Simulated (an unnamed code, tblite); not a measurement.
Cost and result up the ladder for Ru(C5H4Me)(CO)2(SiCl3) (C8H7Cl3O2RuSi) (22 atoms). Total charge 0; singlet. Geometry: PBE0-D4/def2-SVP.

```csv
atom,x (Å),y (Å),z (Å)
Ru1,0.102,0.570,0.343
C2,0.044,-1.688,0.026
C3,1.115,-2.668,0.371
C4,-1.058,-1.310,0.838
C5,-1.893,-0.409,0.094
C6,-1.313,-0.247,-1.196
C7,-0.107,-1.004,-1.233
H8,2.068,-2.408,-0.111
H9,0.831,-3.675,0.027
H10,1.279,-2.715,1.456
H11,-1.240,-1.653,1.856
H12,-2.823,0.042,0.436
H13,-1.714,0.360,-2.007
H14,0.564,-1.088,-2.088
C15,1.951,0.819,0.381
O16,3.092,0.919,0.382
C17,-0.131,1.525,1.930
O18,-0.304,2.078,2.918
Si19,-0.051,2.604,-0.779
Cl20,0.552,2.459,-2.772
Cl21,-2.014,3.307,-0.879
Cl22,1.050,4.181,0.006
```

The unnamed code on 4 threads of Arm Neoverse V2 on a shared host; xTB runs through tblite. Times are rough, summed over both states, and most runs start from the orbitals of an earlier one. PBE0-D4/def2-SVP serves as the yardstick here, not as an exact answer. The other state is a doublet.

In the def2 sets Ru takes a core potential; there is no spin–orbit coupling. The xTB rows come from tblite.

Raw xTB energies of ions are shifted by several eV.

| level | functions | wall time |
| --- | --- | --- |
| GFN1-xTB | 99 | – |
| GFN2-xTB | 92 | – |
| PBE-D4/def2-SVP (with forces) | 278 | 31 s |
| PBE0-D4/def2-SVP | 278 | 58 s |
| r2SCAN-D4/def2-SVP | 278 | 74 s |

Estimate what each level gives for the vertical IE (eV).


| level | vertical IE (eV) | difference from PBE0-D4/def2-SVP (eV) |
| --- | --- | --- |
| GFN1-xTB | 13.45 | 4.84 |
| GFN2-xTB | 12.95 | 4.34 |
| PBE-D4/def2-SVP (with forces) | 8.26 | -0.35 |
| PBE0-D4/def2-SVP | 8.61 | 0.00 |
| r2SCAN-D4/def2-SVP | 8.46 | -0.15 |
